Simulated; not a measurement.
**Nudged elastic band run: CH10ClNSi3**

The input (input.yaml):

```yaml
crystal:
  periodic: [false, false, false]
  atoms:
    - { symbol: C, position_ang: [-2.315633, -1.174746, -0.306374] }
    - { symbol: Si, position_ang: [-1.104279, -0.946134, 1.129524] }
    - { symbol: Si, position_ang: [1.127943, -0.815114, 0.3761] }
    - { symbol: Cl, position_ang: [1.497086, -2.504074, -0.825228] }
    - { symbol: Si, position_ang: [1.641751, 1.094227, -0.902695] }
    - { symbol: "N", position_ang: [1.292412, 2.494852, 0.053675] }
    - { symbol: H, position_ang: [-2.263848, -0.346357, -1.006852] }
    - { symbol: H, position_ang: [-3.336528, -1.237469, 0.058281] }
    - { symbol: H, position_ang: [-2.100613, -2.08634, -0.854702] }
    - { symbol: H, position_ang: [-1.405872, 0.3157, 1.848841] }
    - { symbol: H, position_ang: [-1.229904, -2.057415, 2.096067] }
    - { symbol: H, position_ang: [2.055637, -0.919882, 1.519513] }
    - { symbol: H, position_ang: [3.08216, 1.128076, -1.217934] }
    - { symbol: H, position_ang: [0.903068, 1.009819, -2.185309] }
    - { symbol: H, position_ang: [0.37357, 2.666841, 0.405257] }
    - { symbol: H, position_ang: [1.759949, 3.355316, -0.143865] }
basis:
  gaussian: { orbitals: "6-31G*" }
hamiltonian:
  xc: hf
neb:
  order_check: false
  images: 7
  f_tol: 0.05
  max_iterations: 50
  final_atoms:
    - { symbol: C, position_ang: [-2.31797204, -1.17379105, -0.29275478] }
    - { symbol: Si, position_ang: [-0.95609507, -0.8161104, 0.97212396] }
    - { symbol: Si, position_ang: [1.21012383, -0.96288123, 0.04979418] }
    - { symbol: Cl, position_ang: [1.37584391, -2.83566422, -0.90257909] }
    - { symbol: Si, position_ang: [1.85586524, 0.76056727, -1.49141926] }
    - { symbol: "N", position_ang: [1.56852857, 2.24722533, -0.03711953] }
    - { symbol: H, position_ang: [-2.24423245, -0.50865204, -1.14814004] }
    - { symbol: H, position_ang: [-3.30219065, -1.04717417, 0.14839697] }
    - { symbol: H, position_ang: [-2.2443002, -2.19347229, -0.65881241] }
    - { symbol: H, position_ang: [-1.09776611, 0.59003978, 1.45746435] }
    - { symbol: H, position_ang: [-1.11781854, -1.68234502, 2.1620336] }
    - { symbol: H, position_ang: [2.16224808, -1.0145509, 1.18894266] }
    - { symbol: H, position_ang: [2.31339431, 2.22944169, 0.63853594] }
    - { symbol: H, position_ang: [0.45968606, 1.03529703, -1.99953584] }
    - { symbol: H, position_ang: [0.69524779, 2.21264556, 0.46147642] }
    - { symbol: H, position_ang: [1.6163363, 3.13672467, -0.50410815] }
  initial_path:
    images:
      - { positions_ang: [[-2.315633, -1.174746, -0.306374], [-1.104279, -0.946134, 1.129524], [1.127943, -0.815114, 0.3761], [1.497086, -2.504074, -0.825228], [1.641751, 1.094227, -0.902695], [1.292412, 2.494852, 0.053675], [-2.263848, -0.346357, -1.006852], [-3.336528, -1.237469, 0.058281], [-2.100613, -2.08634, -0.854702], [-1.405872, 0.3157, 1.848841], [-1.229904, -2.057415, 2.096067], [2.055637, -0.919882, 1.519513], [3.08216, 1.128076, -1.217934], [0.903068, 1.009819, -2.185309], [0.37357, 2.666841, 0.405257], [1.759949, 3.355316, -0.143865]] }
      - { positions_ang: [[-2.27077154, -1.16760711, -0.31449678], [-1.08594838, -0.94530822, 1.11749564], [1.12522473, -0.85918735, 0.36519002], [1.50651484, -2.54308814, -0.82155248], [1.5959833, 1.04891723, -0.90687927], [1.34113813, 2.47013112, 0.03341164], [-2.20626189, -0.32901179, -1.01982793], [-3.29893743, -1.19592354, 0.03886397], [-2.08029652, -2.06999773, -0.85309204], [-1.37793822, 0.32146198, 1.8414285], [-1.24327535, -2.05497797, 2.08827845], [2.07377279, -0.95698084, 1.5150778], [2.92898175, 1.2540471, -1.03044199], [0.76372463, 1.03445519, -2.10685879], [0.41511052, 2.66637974, 0.35536246], [1.78987763, 3.30399032, -0.25766022]] }
      - { positions_ang: [[-2.22591008, -1.16046823, -0.32261955], [-1.06761777, -0.94448245, 1.10546729], [1.12250646, -0.90326069, 0.35428004], [1.51594368, -2.58210227, -0.81787696], [1.5502156, 1.00360746, -0.91106354], [1.38986427, 2.44541023, 0.01314829], [-2.14867578, -0.31166657, -1.03280386], [-3.26134685, -1.15437807, 0.01944694], [-2.05998004, -2.05365546, -0.85148207], [-1.35000444, 0.32722396, 1.834016], [-1.2566467, -2.05254094, 2.08048991], [2.09190859, -0.99407967, 1.5106426], [2.7758035, 1.38001821, -0.84294998], [0.62438127, 1.05909137, -2.02840858], [0.45665104, 2.66591847, 0.30546792], [1.81980626, 3.25266464, -0.37145544]] }
      - { positions_ang: [[-2.18104863, -1.15332934, -0.33074233], [-1.04928715, -0.94365667, 1.09343893], [1.11978819, -0.94733404, 0.34337006], [1.52537253, -2.62111641, -0.81420144], [1.5044479, 0.95829769, -0.91524781], [1.4385904, 2.42068935, -0.00711507], [-2.09108966, -0.29432136, -1.04577979], [-3.22375628, -1.11283261, 2.991e-05], [-2.03966357, -2.03731319, -0.84987211], [-1.32207065, 0.33298594, 1.82660351], [-1.27001805, -2.0501039, 2.07270136], [2.11004438, -1.03117851, 1.50620741], [2.62262524, 1.50598931, -0.65545797], [0.4850379, 1.08372756, -1.94995837], [0.49819155, 2.66545721, 0.25557338], [1.84973489, 3.20133896, -0.48525066]] }
      - { positions_ang: [[-2.13618717, -1.14619045, -0.3388651], [-1.03095654, -0.9428309, 1.08141058], [1.11706992, -0.99140739, 0.33246008], [1.53480137, -2.66013055, -0.81052592], [1.4586802, 0.91298792, -0.91943209], [1.48731653, 2.39596847, -0.02737843], [-2.03350355, -0.27697614, -1.05875572], [-3.18616571, -1.07128714, -0.01938712], [-2.01934709, -2.02097091, -0.84826215], [-1.29413687, 0.33874792, 1.81919101], [-1.28338939, -2.04766687, 2.06491281], [2.12818018, -1.06827734, 1.50177221], [2.46944699, 1.63196041, -0.46796596], [0.34569454, 1.10836375, -1.87150816], [0.53973207, 2.66499594, 0.20567884], [1.87966352, 3.15001328, -0.59904587]] }
      - { positions_ang: [[-2.18163339, -1.1530906, -0.32733752], [-1.01224117, -0.91115077, 1.05408892], [1.1403334, -0.98427585, 0.26179361], [1.495062, -2.70401396, -0.83353921], [1.55797646, 0.87488276, -1.06242888], [1.50761954, 2.35878268, -0.0298137], [-2.08618577, -0.33489512, -1.0811018], [-3.21517194, -1.0652589, 0.0225589], [-2.07558537, -2.06409626, -0.80089971], [-1.24504418, 0.40157088, 1.72875935], [-1.24199668, -1.95633641, 2.08919301], [2.13669715, -1.05484573, 1.42356482], [2.43043382, 1.78133073, -0.19134049], [0.37419242, 1.09009707, -1.90351508], [0.578611, 2.55190835, 0.26962824], [1.81383172, 3.14669113, -0.57531144]] }
      - { positions_ang: [[-2.2270796, -1.15999075, -0.31580994], [-0.99352581, -0.87947065, 1.02676727], [1.16359688, -0.97714431, 0.19112713], [1.45532264, -2.74789738, -0.8565525], [1.65727272, 0.83677759, -1.20542567], [1.52792255, 2.3215969, -0.03224898], [-2.138868, -0.39281409, -1.10344788], [-3.24417818, -1.05923066, 0.06450493], [-2.13182365, -2.1072216, -0.75353728], [-1.19595149, 0.46439385, 1.63832768], [-1.20060397, -1.86500595, 2.11347321], [2.14521413, -1.04141412, 1.34535743], [2.39142065, 1.93070105, 0.08528499], [0.4026903, 1.07183039, -1.935522], [0.61748993, 2.43882075, 0.33357763], [1.74799991, 3.14336897, -0.55157701]] }
      - { positions_ang: [[-2.27252582, -1.1668909, -0.30428236], [-0.97481044, -0.84779052, 0.99944561], [1.18686035, -0.97001277, 0.12046066], [1.41558327, -2.7917808, -0.8795658], [1.75656898, 0.79867243, -1.34842247], [1.54822556, 2.28441111, -0.03468425], [-2.19155022, -0.45073307, -1.12579396], [-3.27318442, -1.05320241, 0.10645095], [-2.18806193, -2.15034695, -0.70617484], [-1.1468588, 0.52721681, 1.54789602], [-1.15921125, -1.77367548, 2.1377534], [2.1537311, -1.02798251, 1.26715005], [2.35240748, 2.08007137, 0.36191047], [0.43118818, 1.05356371, -1.96752892], [0.65636886, 2.32573316, 0.39752703], [1.68216811, 3.14004682, -0.52784258]] }
      - { positions_ang: [[-2.31797204, -1.17379105, -0.29275478], [-0.95609507, -0.8161104, 0.97212396], [1.21012383, -0.96288123, 0.04979418], [1.37584391, -2.83566422, -0.90257909], [1.85586524, 0.76056727, -1.49141926], [1.56852857, 2.24722533, -0.03711953], [-2.24423245, -0.50865204, -1.14814004], [-3.30219065, -1.04717417, 0.14839697], [-2.2443002, -2.19347229, -0.65881241], [-1.09776611, 0.59003978, 1.45746435], [-1.11781854, -1.68234502, 2.1620336], [2.16224808, -1.0145509, 1.18894266], [2.31339431, 2.22944169, 0.63853594], [0.45968606, 1.03529703, -1.99953584], [0.69524779, 2.21264556, 0.46147642], [1.6163363, 3.13672467, -0.50410815]] }
```

Command:

```bash
$ dft run input.yaml --threads 2 --pin off --max-ram 3072MiB --backend cpu --events-out ev --progress --plain --runs-dir out
```

Output, in part (warnings, iteration lines, the closing report on the highest movable image, with atoms numbered from 0):

```
NEB end point (image 0): max|allowed force component| = 9.412e-3 eV/Å (the criterion of neb.relax_end_points is 1.000e-2)
NEB end point (image 8): max|allowed force component| = 1.839e-2 eV/Å (the criterion of neb.relax_end_points is 1.000e-2)
NEB iter   1: max|band force component| = 7.331e0 eV/Å  barrier→ = 5.4793 eV  barrier← = 4.0276 eV  Δτ_max = 0.2000 Å  (317 SCF iters)
NEB iter   2: max|band force component| = 3.777e0 eV/Å  barrier→ = 4.1726 eV  barrier← = 2.7209 eV  Δτ_max = 0.2000 Å  (226 SCF iters)
NEB iter   3: max|band force component| = 1.287e0 eV/Å  barrier→ = 4.1126 eV  barrier← = 2.6609 eV  Δτ_max = 0.2000 Å  (230 SCF iters)
NEB iter   4: max|band force component| = 1.384e0 eV/Å  barrier→ = 4.1866 eV  barrier← = 2.7349 eV  Δτ_max = 0.1014 Å  (229 SCF iters)
NEB iter   5: max|band force component| = 1.150e0 eV/Å  barrier→ = 3.9782 eV  barrier← = 2.5265 eV  Δτ_max = 0.0999 Å  (232 SCF iters)
NEB iter   6: max|band force component| = 1.495e0 eV/Å  barrier→ = 3.8246 eV  barrier← = 2.3729 eV  CI = image 4  Δτ_max = 0.1054 Å  (232 SCF iters)
NEB iter   7: max|band force component| = 3.858e-1 eV/Å  barrier→ = 3.9409 eV  barrier← = 2.4892 eV  CI = image 4  Δτ_max = 0.1317 Å  (232 SCF iters)
NEB iter   8: max|band force component| = 3.867e-1 eV/Å  barrier→ = 3.9281 eV  barrier← = 2.4764 eV  CI = image 4  Δτ_max = 0.0672 Å  (223 SCF iters)
NEB iter   9: max|band force component| = 3.043e-1 eV/Å  barrier→ = 3.9176 eV  barrier← = 2.4659 eV  CI = image 4  Δτ_max = 0.0673 Å  (227 SCF iters)
NEB iter  10: max|band force component| = 1.486e-1 eV/Å  barrier→ = 3.9125 eV  barrier← = 2.4608 eV  CI = image 4  Δτ_max = 0.1337 Å  (224 SCF iters)
NEB iter  11: max|band force component| = 2.900e-1 eV/Å  barrier→ = 3.9098 eV  barrier← = 2.4581 eV  CI = image 4  Δτ_max = 0.0666 Å  (223 SCF iters)
NEB iter  12: max|band force component| = 2.840e-1 eV/Å  barrier→ = 3.9083 eV  barrier← = 2.4566 eV  CI = image 4  Δτ_max = 0.0672 Å  (225 SCF iters)
NEB iter  13: max|band force component| = 2.018e-1 eV/Å  barrier→ = 3.9072 eV  barrier← = 2.4555 eV  CI = image 4  Δτ_max = 0.0669 Å  (226 SCF iters)
NEB iter  14: max|band force component| = 2.086e-1 eV/Å  barrier→ = 3.9063 eV  barrier← = 2.4546 eV  CI = image 4  Δτ_max = 0.0334 Å  (220 SCF iters)
NEB iter  15: max|band force component| = 1.323e-1 eV/Å  barrier→ = 3.9058 eV  barrier← = 2.4541 eV  CI = image 4  Δτ_max = 0.0335 Å  (222 SCF iters)
NEB iter  16: max|band force component| = 8.684e-2 eV/Å  barrier→ = 3.9054 eV  barrier← = 2.4537 eV  CI = image 4  Δτ_max = 0.0335 Å  (208 SCF iters)
NEB iter  17: max|band force component| = 7.093e-2 eV/Å  barrier→ = 3.9052 eV  barrier← = 2.4535 eV  CI = image 4  Δτ_max = 0.0335 Å  (207 SCF iters)
NEB iter  18: max|band force component| = 7.567e-2 eV/Å  barrier→ = 3.9050 eV  barrier← = 2.4533 eV  CI = image 4  Δτ_max = 0.0167 Å  (206 SCF iters)
NEB iter  19: max|band force component| = 7.347e-2 eV/Å  barrier→ = 3.9047 eV  barrier← = 2.4530 eV  CI = image 4  Δτ_max = 0.0167 Å  (193 SCF iters)
NEB iter  20: max|band force component| = 7.054e-2 eV/Å  barrier→ = 3.9045 eV  barrier← = 2.4528 eV  CI = image 4  Δτ_max = 0.0167 Å  (199 SCF iters)
NEB iter  21: max|band force component| = 6.581e-2 eV/Å  barrier→ = 3.9043 eV  barrier← = 2.4526 eV  CI = image 4  Δτ_max = 0.0335 Å  (201 SCF iters)
NEB iter  22: max|band force component| = 5.280e-2 eV/Å  barrier→ = 3.9041 eV  barrier← = 2.4524 eV  CI = image 4  Δτ_max = 0.0335 Å  (206 SCF iters)
NEB iter  23: max|band force component| = 6.288e-2 eV/Å  barrier→ = 3.9038 eV  barrier← = 2.4521 eV  CI = image 4  Δτ_max = 0.0167 Å  (207 SCF iters)
NEB iter  24: max|band force component| = 5.901e-2 eV/Å  barrier→ = 3.9035 eV  barrier← = 2.4518 eV  CI = image 4  Δτ_max = 0.0167 Å  (196 SCF iters)
NEB iter  25: max|band force component| = 5.418e-2 eV/Å  barrier→ = 3.9033 eV  barrier← = 2.4516 eV  CI = image 4  Δτ_max = 0.0167 Å  (182 SCF iters)
NEB iter  26: max|band force component| = 4.966e-2 eV/Å  barrier→ = 3.9030 eV  barrier← = 2.4513 eV  CI = image 4  Δτ_max = 0.0000 Å  (443 SCF iters)
Total energy: -38757.26925962 eV, -1424.3033746704 hartree
Atom 0 at    -2.274741    -1.034545    -0.350990 Å, force     0.000958    -0.000357     0.001177 eV/Å
Atom 1 at    -1.044081    -0.910497     1.079738 Å, force    -0.000747     0.001759    -0.001736 eV/Å
Atom 2 at     1.192878    -0.983858     0.328168 Å, force    -0.001563    -0.002273     0.000217 eV/Å
Atom 3 at     1.475638    -2.775606    -0.733302 Å, force    -0.000193    -0.000188     0.000033 eV/Å
Atom 4 at     1.802846     0.799708    -1.086564 Å, force     0.004671    -0.006531     0.008714 eV/Å
Atom 5 at     1.342678     2.377423    -0.095869 Å, force    -0.014324     0.013127    -0.020597 eV/Å
Atom 6 at    -2.144421    -0.219223    -1.056204 Å, force     0.000244     0.000868     0.000396 eV/Å
Atom 7 at    -3.296277    -0.998492     0.015681 Å, force    -0.000353     0.000430     0.000148 eV/Å
Atom 8 at    -2.147771    -1.966434    -0.893061 Å, force    -0.000307     0.000755    -0.000224 eV/Å
Atom 9 at    -1.228464     0.375272     1.797403 Å, force     0.000617    -0.000626     0.000832 eV/Å
Atom 10 at    -1.269171    -1.998010     2.056480 Å, force    -0.000212    -0.000514    -0.000821 eV/Å
Atom 11 at     2.100198    -1.051771     1.491894 Å, force     0.000576    -0.000142    -0.000216 eV/Å
Atom 12 at     2.621193     2.082428    -0.559818 Å, force     0.004713    -0.003550     0.004108 eV/Å
Atom 13 at     0.852746     0.765753    -2.226724 Å, force     0.002578     0.002757     0.000108 eV/Å
Atom 14 at     1.072766     2.376511     0.870980 Å, force     0.012516    -0.005869    -0.000065 eV/Å
Atom 15 at     0.920882     3.138638    -0.593511 Å, force    -0.009174     0.000352     0.007926 eV/Å
Dipole moment:    -0.431891     0.743402     0.264024 e Å
```

The run converged. The profile has 2 maxima (images 1, 4) with wells between them (image 2): this band takes more than one step, which may be the mechanism or a detour left from its start path. A structure lower than the first end lies on the path between it and the top, so the climb from that side starts below the end, which may itself be a saddle point or a shallow side well. Neighbouring images differ by up to 3.8 eV, so the band resolves the path poorly. A vibrational analysis at the climbing image gives 2 clearly imaginary modes (2159i, 116i cm⁻¹): a point of higher order, so a lower path passes nearby. The orbitals stay closed-shell, which can raise the energy where a bond breaks towards radicals; this wasn't checked here.

Final band (atoms are numbered from 1 in the order of the input):

| image | path coordinate (Å) | energy (eV) | Si5–H13 (Å) | N6–H13 (Å) |
| --- | --- | --- | --- | --- |
| 0 | 0.00 | 0.00 | 1.47 | 2.59 |
| 1 | 1.12 | 0.02 | 1.48 | 2.61 |
| 2 | 2.25 | -0.01 | 1.48 | 2.72 |
| 3 | 3.36 | 0.12 | 1.47 | 2.55 |
| 4 | 4.46 | 3.90 | 1.61 | 1.39 |
| 5 | 5.10 | 1.89 | 2.18 | 1.01 |
| 6 | 5.74 | 1.49 | 2.60 | 1.00 |
| 7 | 6.38 | 1.46 | 2.62 | 1.00 |
| 8 | 7.02 | 1.45 | 2.63 | 1.01 |

Time of the run: 8.4 min on 2 threads of Intel(R) Xeon(R) 6975P-C (Granite Rapids) (shared host), peak memory 0.37 GiB.
